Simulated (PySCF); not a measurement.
C₃H₉FSi, SMILES CC[Si@H](C)F.

The structure is a stationary point at B3LYP-D3(BJ)/def2-SVP. The structure was generated by enumeration; whether it is a known compound was not checked. Other conformers were not sampled.

Two levels are set side by side: TDA-PBE/def2-SVPD (PySCF) and TDA-ωB97X/def2-SVPD (PySCF). Vertical, same geometry. The lowest singlet is HOMO→LUMO 97 % with PBE and HOMO→LUMO+1 47 %, HOMO→LUMO 36 %, HOMO→LUMO+4 7 % with the other functional; states are paired by order. Differences are taken from unrounded values.

```json
[
 {"quantity": "lowest singlet excitation (eV)", "TDA-ωB97X": "8.17"},
 {"quantity": "lowest triplet excitation (TDA) (eV)", "TDA-ωB97X": "7.82"},
 {"quantity": "first bright state (f over 0.05) (eV)", "TDA-ωB97X": "9.33"},
 {"quantity": "its oscillator strength", "TDA-ωB97X": "0.11"}
]
```

What does TDA-PBE give, and how far is it from TDA-ωB97X? (The exact figures need the calculation; the answer reports its results.)


```csv
quantity,TDA-PBE,TDA-PBE minus TDA-ωB97X
lowest singlet excitation (eV),6.95,-1.23
lowest triplet excitation (TDA) (eV),6.69,-1.13
first bright state (f over 0.05) (eV),8.09,-1.24
its oscillator strength,0.08,-0.03
```

A lower first singlet is the usual sign of a functional without exact exchange. Differences between two approximate levels are no errors against the true value.

Rough cost on one machine, each run with all the roots and properties that it gave: TDA-ωB97X against TDA-PBE about 5 times.
